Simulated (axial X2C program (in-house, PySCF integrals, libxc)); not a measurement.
# AtSe⁺: from the spin-free to the two-component result

Computed with an in-house relativistic program for diatomic molecules. Spin-free means the one-electron spin-free X2C Hamiltonian; two-component (2c) means X2C with spin–orbit coupling and atomic mean-field two-electron Coulomb and Gaunt terms, so the difference of the two also holds small scalar two-electron terms. Basis: At dyall-cv3z [12s14p10d5f1g], Se dyall-cv3z [8s9p6d4f1g] (cores contracted in-house); Gaussian nuclei, density fitting, unrestricted open shells. Masses: At 209.987 u, Se 79.917 u.

Spin-free state: M_S = 1, Λ = 0 (beyond evenly filled blocks: π+α, π-α); fragments At + Se+.

```csv
level,Re (Å),ωe (cm⁻¹),De (eV),μ (D)
LDA,2.438,282.8,4.548,1.05
```

Dipoles are positive if Se is the positive end and refer to the centre of mass.

Two-component determinant lowest at the distance of the search:

Ω = 0 (closed shell); fragments At+ + Se.

```
level  Re (Å)  ωe (cm⁻¹)  De (eV)  μ (D)
  LDA   2.457      271.1    3.855  -0.26
```

Problem. From the two tables, how do the constants change at the LDA level (2c against spin-free)?

Solution. At the LDA level Re rises by 0.019 Å and ωe decreases by 11.7 cm⁻¹; De is not compared, since the atomic limits differ or miss part of their spin–orbit lowering.

The state is one determinant whose occupation by symmetry is held fixed; it was picked as the lowest of a PBE0 search that is not exhaustive. Closed shells are restricted here (equal orbitals for both partners); the stretched side of such a curve lies too high. De is counted from the lowest determinant-based energies of the atoms at the same level, without counterpoise correction. PBE0 can misorder states that lie within some tenths of an eV, so this need not be the ground state of the molecule. The nearest other spin-free determinant of the search, M_S = 0, Λ = 2, lies 0.68 eV up at the distance of the search. Without a current term, density functionals place determinants with orbital angular momentum somewhat too high. The 2c closed shell (π1/2)² is the Ω = 0⁺ component of the spin-free π² triplet, mixed with the ¹Σ⁺ state; no single spin-free determinant represents it.

Run times: of two timed runs behind this (inputs of 2 atoms), the shorter took 4.2 s of wall time and the longer 4.9 s, on one thread of Arm Neoverse V1. The hosts were shared, so the times are rough.
